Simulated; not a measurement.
Cu(NCMe)(OtBu) (C6H12CuNO). Total charge 0; triplet. Geometry PBE-D4/def2-SVP, that of the neutral singlet; atoms count from 1.

Cartesian coordinates in Å:
```
Cu -0.832 -0.043 -0.859
N -0.868 -0.707 -2.528
C -0.876 -1.145 -3.618
C -0.883 -1.685 -4.964
H -1.131 -0.894 -5.701
H -1.634 -2.497 -5.054
H 0.114 -2.100 -5.217
O -0.912 0.655 0.784
C 0.141 0.643 1.714
C 1.370 1.385 1.147
C -0.367 1.368 2.977
C 0.529 -0.808 2.067
H 2.207 1.451 1.874
H 1.738 0.856 0.240
H 1.080 2.412 0.846
H -0.667 2.403 2.716
H 0.400 1.410 3.777
H -1.263 0.847 3.369
H 0.901 -1.327 1.156
H -0.365 -1.357 2.427
H 1.319 -0.866 2.846
```

At PBE0-D4/def2-TZVP a singlet of charge 0 lies 3.86 eV below the triplet at the same geometry.

(1) Estimate the Mulliken populations from the PBE0/def2-TZVP orbitals of the program.

(2) Where does the spin sit?

(3) And the Mayer bond orders between bonded heavy atoms (over 0.3)?

Answers

(1) 
```tsv
atom	charge (e)	spin (α − β)	d electrons
Cu1	0.20	0.87	9.51
N2	-0.03	0.14	–
C3	-0.10	0.52	–
C4	-0.28	-0.06	–
H5	0.14	0.04	–
H6	0.16	0.00	–
H7	0.12	0.08	–
O8	-0.39	0.30	–
C9	0.26	0.00	–
C10	-0.34	-0.03	–
C11	-0.36	0.02	–
C12	-0.35	-0.01	–
H13	0.11	0.00	–
H14	0.07	0.04	–
H15	0.12	0.00	–
H16	0.12	0.00	–
H17	0.11	0.00	–
H18	0.12	0.00	–
H19	0.06	0.06	–
H20	0.13	0.00	–
H21	0.12	0.01	–
```
Mulliken values and Mayer orders depend strongly on the basis.

(2) Summed by element: Cu 0.87, N 0.14, C 0.45, H 0.25, O 0.30, of 2 unpaired in all. Largest on single atoms: Cu1 0.87, C3 0.52, O8 0.30.

(3) Cu1–N2 1.14 (1.80 Å); Cu1–O8 1.10 (1.79 Å); N2–C3 2.18 (1.17 Å); C3–C4 1.09 (1.45 Å); O8–C9 0.86 (1.40 Å); C9–C10 0.98 (1.54 Å); C9–C11 0.96 (1.54 Å); C9–C12 0.96 (1.54 Å).
